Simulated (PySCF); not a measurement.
The 21-electron isoelectronic series, spin-free X2C

Calculated with PySCF 2.14 from differences of total energies of unrestricted determinants, without spin-orbit coupling. Each ion has its own even-tempered basis scaled to its charge (21s14p10d5f5g for the first); frozen: [Ne]. Ionisation energies in eV, correlation energies of the ion in mhartree.

| ion | configuration | UHF | LDA | PBE | PBE0 | r2SCAN | MP2 (outer shells) | E_corr MP2 | NIST (with spin-orbit, Breit and QED) |
| --- | --- | --- | --- | --- | --- | --- | --- | --- | --- |
| Mn⁴⁺ | [Ar] 3d3 (4F) | 71.427 | 73.028 | 72.757 | 72.719 | 72.933 | 72.382 | n/a | 72.41 ± 0.1 (s) |
| Mo²¹⁺ | [Ar] 3d3 (4F) | 953.40 | 954.02 | 953.78 | 954.09 | 954.86 | 953.81 | -431.0 | 953 ± 4 (t) |
| Cd²⁷⁺ | [Ar] 3d3 (4F) | 1476.7 | 1477.0 | 1476.8 | 1477.2 | 1478.1 | 1477.0 | -445.3 | 1477 ± 4 (t) |
| Xe³³⁺ | [Ar] 3d3 (4F) | 2110.3 | 2110.2 | 2110.1 | 2110.6 | 2111.6 | 2110.5 | -457.3 | 2113 ± 5 (t) |
| Ho⁴⁶⁺ | [Ar] 3d3 (4F) | 3863.9 | 3862.8 | 3863.0 | 3863.6 | 3865.1 | 3863.9 | -475.6 | 3880 ± 4 (t) |
| Ta⁵²⁺ | [Ar] 3d3 (4F) | 4850.6 | 4849.2 | 4849.4 | 4850.2 | 4851.8 | 4850.6 | -482.3 | 4877 ± 4 (t) |
| Au⁵⁸⁺ | [Ar] 3d3 (4F) | 5950.6 | 5948.7 | 5949.1 | 5949.9 | 5951.8 | 5950.6 | -486.1 | 5994 ± 6 (t) |
| Rn⁶⁵⁺ | [Ar] 3d3 (4F) | 7378.6 | 7376.1 | 7376.7 | 7377.6 | 7379.7 | 7378.6 | -491.9 | 7450 ± 30 (t) |
| U⁷¹⁺ | [Ar] 3d3 (4F) | 8727.9 | 8725.0 | 8725.7 | 8726.7 | 8729.0 | 8727.9 | -491.7 | 8830 ± 60 (t) |
| Cf⁷⁷⁺ | [Ar] 3d3 (4F) | 10194.4 | 10191.0 | 10191.8 | 10192.9 | 10195.4 | 10194.5 | -497.7 | 10330 ± 120 (t) |
| Rf⁸³⁺ | [Ar] 3d3 (4F) | 11779.4 | 11775.5 | 11776.5 | 11777.7 | 11780.5 | 11779.6 | -499.5 | 11960 ± 190 (t) |
| Ds⁸⁹⁺ | [Ar] 3d3 (4F) | 13484.7 | 13480.2 | 13481.5 | 13482.7 | 13485.8 | 13484.9 | n/a | 13700 ± 300 (t) |

(1) Interpolate the row of Pm⁴⁰⁺.

Each ion has its own basis, so a series isn't perfectly smooth.

NIST values marked (s) are semi-empirical, (t) theoretical. Open shells are high-spin determinants of the terms that Hund's rules give; for the heavier ions, far from LS coupling, these are not the ground levels.

Spin-orbit coupling of the open shells is absent from the calculated values and included in NIST's; it grows fast with Z.

Results:

(1) configuration [Ar] 3d3 (4F); UHF 2989.5; LDA 2988.9; PBE 2988.9; PBE0 2989.5; r2SCAN 2990.8; MP2 (outer shells) 2989.6; E_corr MP2 -468.2; NIST (with spin-orbit, Breit and QED) 2997 ± 4 (t).
